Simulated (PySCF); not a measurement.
Si(F)(H)(SH)2 (FH3S2Si), SMILES S[SiH](S)F. Atoms are numbered in the order given.

```xyz
7

Si     0.1268    -0.5874     0.0016
F     -0.5551    -1.2190     1.3361
S      1.5347     0.9483     0.4223
S     -1.3977     0.3875    -1.1180
H      0.7911    -1.7307    -0.6712
H      2.5700     0.0855     0.5403
H     -2.3338    -0.5316    -0.7848
```
Charge 0, spin multiplicity 1.

Geometry optimised at r2SCAN-D4/def2-SVP. The values are those of a single conformer.

These are PBE0/def2-TZVP (PySCF) values and carry that method's errors.

ESP charges are fitted to the potential on shells at 1.4 to 2.0 van der Waals radii. Atomic charges (e):

| atom | ESP fit | Mulliken | Löwdin | meta-Löwdin | IAO |
|---|---|---|---|---|---|
| Si1 | 0.24 | 0.55 | -0.39 | 0.94 | 1.06 |
| F2 | -0.21 | -0.31 | -0.02 | -0.51 | -0.54 |
| S3 | -0.19 | -0.28 | 0.17 | -0.28 | -0.30 |
| S4 | -0.22 | -0.29 | 0.16 | -0.29 | -0.31 |
| H5 | -0.02 | -0.01 | -0.04 | -0.11 | -0.14 |
| H6 | 0.18 | 0.18 | 0.06 | 0.12 | 0.11 |
| H7 | 0.21 | 0.18 | 0.07 | 0.12 | 0.12 |

Task: Give the Mayer and Wiberg (Löwdin basis) orders of the bonds. (An estimate is asked for; the answer gives what the named calculation found.)

Result: 
```
bond    Mayer  Wiberg
------  -----  ------
Si1–F2   1.09    1.70
Si1–S3   1.20    1.70
Si1–S4   1.20    1.68
Si1–H5   0.92    0.93
S3–H6    0.93    1.00
S4–H7    0.93    1.00
```
